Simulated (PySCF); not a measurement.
C$_{3}$H$_{2}$F$_{3}$O, doublet, at a GFN2-xTB geometry.

Input for PySCF:
```python
from pyscf import gto, scf, dft

mol = gto.M(
    atom='''
C     0.96836687    1.62484491   -0.76052423
C     0.85766857    0.43496320   -0.25919614
O     1.82716753   -0.46773471    0.02554734
C    -0.51107517   -0.17397694    0.11856043
F    -0.74535784   -1.30283470   -0.55302044
F    -0.57500516   -0.45977264    1.42058678
F    -1.51929941    0.66170885   -0.15116973
H     0.35637924    2.44302295   -1.04286976
H     2.69348056   -0.10804615   -0.20211870
''',
    basis='cc-pvdz',
    spin=1,
    verbose=4,
)

mf = dft.UKS(mol)
mf.xc = 'r2scan'
mf.kernel()
```

What dipole moment does R2SCAN/cc-pVDZ in PySCF give?

2.41 D

Give the nuclear repulsion energy at the level R2SCAN/cc-pVDZ.

323.3436 Eh

Predict the Mulliken (on the basis functions themselves) charges in atom order from R2SCAN/cc-pVDZ.

C1 -0.12, C2 0.00, O3 -0.18, C4 0.55, F5 -0.16, F6 -0.16, F7 -0.16, H8 0.06, H9 0.17

Give the total energy at the level R2SCAN/cc-pVDZ.

-489.9799 Eh

Give the HOMO energy at the level R2SCAN/cc-pVDZ.

-6.36 eV

These values belong to the state on which the SCF converged, which isn't shown to be the lowest.

Roughly what does it cost on one core?

around 26 core-seconds (rough).
